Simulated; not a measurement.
Reactions of C2H10Si2 (`[SiH3]CC[SiH3]`).

Gas-phase electronic energies from the program, PBE0-D4/def2-TZVP geometries. CBS: MP2 limit from def2 TZ/QZ plus the TZ coupled-cluster correction, frozen cores. This one scheme is used for every species, atoms too. Functionals use def2-TZVPP. Open shells (•) are unrestricted, without spin–orbit coupling. Spin–orbit coupling would lower the free atoms: a little for C, Si. Each species was taken in one conformer, which may not be the lowest. Close contacts that the SMILES don't draw, and that count in the energies: O···B 1.68 Å in `BCO`.

```json
{"reaction": "`[SiH3]CC[SiH3]` + `NCN` → `NCN[SiH3]` + `CC[SiH3]`", "CCSD(T)/CBS(def2) (eV)": "-0.55"}
{"reaction": "`[SiH3]CC[SiH3]` + `OC(O)=S` → `OC(=S)OC[SiH3]` + `C[SiH3]`", "CCSD(T)/CBS(def2) (eV)": "0.46"}
{"reaction": "`[SiH3]CC[SiH3]` + `BCO` → `BCO[SiH3]` + `CC[SiH3]`", "CCSD(T)/CBS(def2) (eV)": "-0.96"}
{"reaction": "`[SiH3]CC[SiH3]` + H–F → `FCC[SiH3]` + SiH₄", "CCSD(T)/CBS(def2) (eV)": "0.76"}
{"reaction": "`[SiH3]CC[SiH3]` + `B[SiH2]O[SiH2]F` → `F[SiH2]O[SiH2][SiH3]` + `BCC[SiH3]`", "CCSD(T)/CBS(def2) (eV)": "?"}
{"reaction": "`[SiH3]CC[SiH3]` + `OC1=CS1` → `[SiH3]OC1=CS1` + `CC[SiH3]`", "CCSD(T)/CBS(def2) (eV)": "-1.05"}
{"reaction": "`[SiH3]CC[SiH3]` + `F[SiH2]N[SiH3]` → `F[SiH2]N([SiH3])[SiH3]` + `CC[SiH3]`", "CCSD(T)/CBS(def2) (eV)": "-0.65"}
{"reaction": "`[SiH3]CC[SiH3]` → 2 C• + 10 H• + 2 Si•", "CCSD(T)/CBS(def2) (eV)": "?"}
{"reaction": "`[SiH3]CC[SiH3]` + `[SiH3]S[SiH2]S` → `[SiH3]S[SiH2]S[SiH3]` + `CC[SiH3]`", "CCSD(T)/CBS(def2) (eV)": "-0.82"}
{"reaction": "`[SiH3]CC[SiH3]` + `S[SiH2]Cl` → `[SiH3]S[SiH2]Cl` + `CC[SiH3]`", "CCSD(T)/CBS(def2) (eV)": "?"}
```

Problem. Fill in the missing values. (An estimate is asked.)

Solution. The program gave: `[SiH3]CC[SiH3]` + `B[SiH2]O[SiH2]F` → `F[SiH2]O[SiH2][SiH3]` + `BCC[SiH3]`: -0.28 eV; `[SiH3]CC[SiH3]` → 2 C• + 10 H• + 2 Si•: +49.00 eV; `[SiH3]CC[SiH3]` + `S[SiH2]Cl` → `[SiH3]S[SiH2]Cl` + `CC[SiH3]`: -0.74 eV.

Largest T1 diagnostic: 0.016, for `OC(O)=S`.

Wall-clock times of runs on species here (2 to 14 atoms): PBE0-D4/def2-TZVPP single point (23 runs), 0.15 to 4.8 s each on 2 to 4 threads, plus one NVIDIA H100 GPU for 2 of the runs; PBE0-D4/def2-TZVP vibrational analysis (13 runs), 1.2 s to 3.6 min each on 2 to 4 threads, plus one NVIDIA H100 GPU for one of the runs. They ran on various AMD EPYC, Arm Neoverse and Intel Xeon processors (where recorded). Some hosts and some GPUs were shared with other jobs. The program was a development build.
